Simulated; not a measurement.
All-electron atom: Po38+ in [Kr] 4d10. All-electron calculation, Dirac Kohn-Sham, PBEsol, spin-unpolarised, spherical densities, point nucleus. Program: a radial shooting solver on a logarithmic mesh with Libxc functionals.

Radial electron density D(r) = 4 pi r^2 rho(r):

```
   r/bohr * D(r) (the largest magnitude, 159, reaches the edge; | marks zero)
0.0007715 |  *
0.0008769 |   *
0.0009966 |    *
 0.001133 |     *
 0.001287 |      *
 0.001463 |       *
 0.001663 |         *
  0.00189 |           *
 0.002148 |             *
 0.002442 |               *
 0.002775 |                  *
 0.003154 |                    *
 0.003585 |                       *
 0.004074 |                          *
 0.004668 |                              *
 0.005305 |                                 *
 0.006029 |                                    *
 0.006853 |                                      *
 0.007788 |                                        *
 0.008852 |                                         *
  0.01006 |                                          *
  0.01143 |                                          *
    0.013 |                                         *
  0.01477 |                                        *
  0.01679 |                                      *
  0.01908 |                                     *
  0.02169 |                                     *
  0.02465 |                                      *
  0.02801 |                                         *
  0.03184 |                                             *
  0.03618 |                                                 *
  0.04113 |                                                    *
  0.04674 |                                                      *
  0.05312 |                                                     *
  0.06038 |                                                  *
  0.06862 |                                               *
  0.07799 |                                            *
  0.08864 |                                           *
   0.1007 |                                             *
   0.1145 |                                                 *
   0.1301 |                                                  *
   0.1479 |                                               *
   0.1681 |                                        *
   0.1911 |                              *
   0.2172 |                       *
   0.2468 |                    *
   0.2828 |                      *
   0.3214 |                        *
   0.3653 |                       *
   0.4151 |                  *
   0.4718 |            *
   0.5363 |      *
   0.6095 |  *
   0.6927 |*
   0.7873 *
   0.8948 *
    1.017 *
    1.156 *
```

D(r) has 4 maxima, at r = 0.0104, 0.0479, 0.128, 0.332 bohr, and minima at 0.0205, 0.0852, 0.249 bohr, inside which lie 2.04, 11.10, 29.02 electrons.

Time and hardware: the run behind this took 0.15 s (wall time) on one thread (processor not recorded).
